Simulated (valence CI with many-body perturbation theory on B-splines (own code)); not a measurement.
The numbers below are computed, except where a source is named.
**Ra³⁷⁺: magnetic and hyperfine properties of the levels**

Level of theory: configuration interaction combined with many-body perturbation theory (CI+MBPT): five valence electrons over a frozen Dirac-Fock core [Kr] 4d10, radial functions for each j: 7 s, 7 p, 7 d, 7 f, 4 g, 2 h, with the one-electron correlation potential Σ1, the two-electron term Σ2, the three-electron term Σ3, Breit, model QED; selected CI, second order for the rest, scaled by the run's own slope (own B-spline code, finite nucleus).

The last digits are not significant, and no measured levels were compared; by estimate large intervals hold to a few tenths of a per cent, small ones and those within an open d or f shell to about a per cent. Among the levels kept, up to 960 cm⁻¹ of a level comes from second order outside the variational space, and about a tenth of that is noise between levels of different J, which matters for small intervals. Only levels of the ground parity were solved; by the run's estimate the other parity begins above the list, which can be wrong where configurations are misplaced.

A/g_I is the dipole constant over the nuclear g factor μ/I (μ in nuclear magnetons, uniformly magnetised nucleus), B/Q the quadrupole constant per barn. Both hold the static response of the core; the bare values leave it out. Large factors of s and p1/2 electrons are usually good to 5 to 10 %; those of open d and f shells near neutrality can be off by tens of per cent, and small factors of p3/2, d and f electrons come from cancelling terms and can be off by a factor of two or in sign, in half-filled shells by more. B is blank for J = 1/2, where it vanishes, and for nearly pure S terms. Energies count from the lowest level.

Levels are named by their leading jj configuration (3d3/2^4 stands for four electrons in 3d with j = 3/2), which in mixed levels can hold well under half, so a name can repeat and another be missing. Letters in brackets count levels of one name in rising energy.

| Level | E (cm⁻¹) | g | A/g_I (MHz) | A/g_I bare | B/Q (MHz/b) | B/Q bare |
| --- | --- | --- | --- | --- | --- | --- |
| (4f5/2^5) J=5/2 | 0.0 | 0.647 | 10800 | 10000 | -9420 | -8590 |
| (4f5/2^4 4f7/2) J=7/2 [a] | 55308 | 0.928 | 7260 | 7190 | -7900 | -7220 |
| (4f5/2^4 4f7/2) J=5/2 | 67062 | 0.940 | 7960 | 8020 | -5290 | -4760 |
| (4f5/2^4 4f7/2) J=3/2 [a] | 72413 | 0.870 | 9440 | 9400 | -2460 | -2180 |
| (4f5/2^4 4f7/2) J=1/2 | 81017 | -0.278 | 24100 | 21300 |  |  |
| (4f5/2^4 4f7/2) J=9/2 [a] | 86377 | 1.032 | 6470 | 6720 | -6040 | -5540 |
| (4f5/2^4 4f7/2) J=15/2 | 95330 | 1.008 | 7070 | 7290 | 1590 | 1250 |
| (4f5/2^4 4f7/2) J=11/2 [a] | 100560 | 1.053 | 6540 | 6870 | -3530 | -3290 |
| (4f5/2^4 4f7/2) J=7/2 [b] | 104370 | 1.185 | 4800 | 5450 | -164 | -192 |
| (4f5/2^4 4f7/2) J=13/2 | 106730 | 1.042 | 6740 | 7050 | -2490 | -2390 |
| (4f5/2^4 4f7/2) J=9/2 [b] | 123510 | 1.190 | 4930 | 5610 | 5230 | 4680 |
| (4f5/2^3 4f7/2^2) J=5/2 [a] | 136850 | 1.280 | 3710 | 4600 | -1210 | -1150 |
| (4f5/2^4 4f7/2) J=11/2 [b] | 142100 | 1.202 | 4920 | 5650 | 8020 | 7170 |
| (4f5/2^3 4f7/2^2) J=9/2 [a] | 148180 | 0.975 | 6520 | 6540 | -4770 | -4350 |
| (4f5/2^3 4f7/2^2) J=5/2 [b] | 149050 | 1.012 | 7250 | 7510 | -6830 | -6180 |
| (4f5/2^3 4f7/2^2) J=15/2 [a] | 152100 | 1.084 | 6030 | 6430 | -2620 | -2530 |
| (4f5/2^3 4f7/2^2) J=3/2 [a] | 153630 | 0.746 | 9720 | 9220 | 435 | 350 |
| (4f5/2^3 4f7/2^2) J=11/2 [a] | 155780 | 1.035 | 6210 | 6440 | -2320 | -2150 |
| (4f5/2^3 4f7/2^2) J=13/2 [a] | 157530 | 1.040 | 6290 | 6540 | -3680 | -3410 |
| (4f5/2^4 4f7/2) J=3/2 [b] | 162070 | 1.713 | -2100 | -182 | 3050 | 2720 |
| (4f5/2^3 4f7/2^2) J=1/2 [a] | 164670 | 0.321 | 20100 | 19100 |  |  |
| (4f5/2^3 4f7/2^2) J=17/2 [a] | 168770 | 1.014 | 6640 | 6840 | 6570 | 5860 |
| (4f5/2^3 4f7/2^2) J=7/2 [a] | 169770 | 0.967 | 6690 | 6710 | -1080 | -1030 |
| (4f5/2^3 4f7/2^2) J=7/2 [b] | 176030 | 0.988 | 7150 | 7300 | -433 | -334 |
| (4f5/2^3 4f7/2^2) J=9/2 [b] | 185130 | 1.035 | 6070 | 6280 | 5320 | 4770 |
| (4f5/2^3 4f7/2^2) J=15/2 [b] | 186550 | 1.000 | 6840 | 7010 | 714 | 633 |
| (4f5/2^3 4f7/2^2) J=9/2 [c] | 186830 | 1.036 | 6500 | 6770 | -926 | -867 |
| (4f5/2^3 4f7/2^2) J=19/2 | 189140 | 1.041 | 6480 | 6760 | 9140 | 8170 |
| (4f5/2^3 4f7/2^2) J=5/2 [c] | 192340 | 1.036 | 5900 | 6100 | 2040 | 1870 |
| (4f5/2^3 4f7/2^2) J=11/2 [b] | 192950 | 1.081 | 6040 | 6430 | 752 | 645 |
| (4f5/2^3 4f7/2^2) J=21/2 | 193630 | 1.049 | 6500 | 6820 | 12100 | 10800 |
| (4f5/2^3 4f7/2^2) J=13/2 [b] | 196600 | 0.970 | 7270 | 7360 | -3470 | -3100 |
| (4f5/2^3 4f7/2^2) J=17/2 [b] | 196910 | 1.007 | 7000 | 7210 | -285 | -257 |
| (4f5/2^3 4f7/2^2) J=3/2 [b] | 199060 | 1.334 | -440 | 183 | 5290 | 4780 |
| (4f5/2^3 4f7/2^2) J=13/2 [c] | 200760 | 1.065 | 6390 | 6760 | 2320 | 2030 |
| (4f5/2^3 4f7/2^2) J=5/2 [d] | 201870 | 0.907 | 8460 | 8450 | 3660 | 3280 |
| (4f5/2^3 4f7/2^2) J=7/2 [c] | 203080 | 1.387 | 2350 | 3500 | 4590 | 4090 |
| (4f5/2^3 4f7/2^2) J=9/2 [d] | 209160 | 1.084 | 6000 | 6400 | 1110 | 994 |
| (4f5/2^3 4f7/2^2) J=11/2 [c] | 211150 | 1.044 | 6180 | 6440 | 8930 | 8020 |
| (4f5/2^3 4f7/2^2) J=15/2 [c] | 215350 | 1.098 | 5710 | 6130 | 2890 | 2520 |

The run behind this took 6.2 min of wall time on one thread of Intel Xeon at 2.3 GHz. The host was shared with other jobs.
